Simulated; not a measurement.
Species: Sb3+. Configuration: [Kr] 4d10 5s2. Calculated with a radial shooting solver on a logarithmic mesh with Libxc functionals: scalar-relativistic Kohn-Sham, PBEsol, spin-unpolarised, spherical densities, finite nucleus; Fermi nuclear charge, rms radius 4.6802 fm.

Local quantities along the radius. ELF = 1/(1 + alpha^2) is the electron localisation function; alpha = (tau - tau_W)/tau_unif compares the Pauli kinetic energy density with that of the uniform gas; s = |grad rho|/(2 (3 pi^2)^(1/3) rho^(4/3)) is the reduced gradient; -r V(r) is the screened charge that the Kohn-Sham potential presents (atomic units); r v_xc is r times the local exchange-correlation potential (hartree bohr). tau is taken from the large components.

r (bohr),ELF,alpha,s,-r V(r),r v_xc
0.001973,0.999,0.02418,0.5903,50.52,-0.1168
0.002279,0.999,0.02491,0.5672,50.43,-0.1288
0.002611,0.999,0.02585,0.5494,50.35,-0.1416
0.002991,0.999,0.02707,0.5353,50.25,-0.1560
0.003454,0.999,0.02874,0.5240,50.13,-0.1729
0.003957,0.999,0.03076,0.5167,49.99,-0.1907
0.00457,0.999,0.03350,0.5123,49.83,-0.2114
0.005236,0.999,0.03684,0.5113,49.66,-0.2327
0.006047,0.998,0.04144,0.5137,49.45,-0.2572
0.006928,0.998,0.04715,0.5192,49.22,-0.2819
0.007938,0.997,0.05470,0.5281,48.97,-0.3080
0.009167,0.996,0.06558,0.5414,48.66,-0.3367
0.0105,0.994,0.07981,0.5579,48.33,-0.3645
0.01213,0.990,0.1012,0.5799,47.93,-0.3940
0.0139,0.983,0.1306,0.6048,47.51,-0.4211
0.01605,0.970,0.1771,0.6354,47.01,-0.4480
0.01839,0.944,0.2439,0.6671,46.48,-0.4709
0.02106,0.893,0.3457,0.6982,45.89,-0.4904
0.02433,0.793,0.5109,0.7237,45.20,-0.5069
0.02787,0.647,0.7385,0.7291,44.47,-0.5187
0.03219,0.477,1.048,0.6975,43.61,-0.5289
0.03688,0.360,1.332,0.6195,42.72,-0.5400
0.04259,0.316,1.470,0.4956,41.69,-0.5617
0.04879,0.351,1.361,0.3783,40.64,-0.6009
0.0559,0.451,1.102,0.3024,39.50,-0.6594
0.06456,0.592,0.8300,0.2830,38.20,-0.7305
0.07397,0.699,0.6563,0.3108,36.87,-0.7942
0.08542,0.752,0.5738,0.3698,35.36,-0.8482
0.09787,0.741,0.5918,0.4381,33.84,-0.8806
0.113,0.650,0.7346,0.5037,32.13,-0.8922
0.1295,0.493,1.014,0.5260,30.44,-0.8861
0.1484,0.353,1.354,0.4682,28.67,-0.8791
0.1713,0.322,1.450,0.3312,26.75,-0.9074
0.1963,0.422,1.171,0.2308,24.93,-0.9887
0.2267,0.600,0.8171,0.2257,22.97,-1.089
0.2597,0.723,0.6183,0.2956,21.12,-1.165
0.2999,0.767,0.5514,0.4153,19.21,-1.197
0.3436,0.718,0.6263,0.5565,17.46,-1.169
0.3937,0.532,0.9376,0.6926,15.77,-1.087
0.4547,0.261,1.684,0.6969,14.03,-0.9758
0.5209,0.191,2.059,0.4429,12.47,-0.9354
0.6016,0.365,1.320,0.2110,11.01,-1.055
0.6893,0.636,0.7570,0.2197,9.658,-1.157
0.796,0.757,0.5660,0.3350,8.333,-1.232
0.912,0.755,0.5692,0.4696,7.222,-1.244
1.045,0.684,0.6801,0.6141,6.282,-1.198
1.207,0.546,0.9124,0.7712,5.484,-1.105
1.382,0.399,1.226,0.9072,4.904,-1.002
1.597,0.298,1.534,1.022,4.451,-0.9005
1.829,0.280,1.604,1.129,4.149,-0.8242
2.112,0.334,1.412,1.329,3.922,-0.7517
2.42,0.431,1.149,1.695,3.745,-0.6626
2.773,0.530,0.9408,2.341,3.580,-0.5449
3.202,0.599,0.8174,3.538,3.457,-0.4455
3.669,0.614,0.7922,5.612,3.397,-0.3938
4.237,0.564,0.8793,9.983,3.316,-0.3155
4.854,0.438,1.133,18.86,3.213,-0.2134
5.606,0.241,1.777,41.28,3.119,-0.1185

On this mesh the ELF has minima near r = 0.043, 0.17, 0.52, 1.8 bohr, which separate the shells, and maxima near 0.085 (0.75), 0.30 (0.77), 0.80 (0.76), 3.7 (0.61).

The calculation behind this took 0.14 s on one thread of Arm Neoverse N1. The host was shared with other jobs.
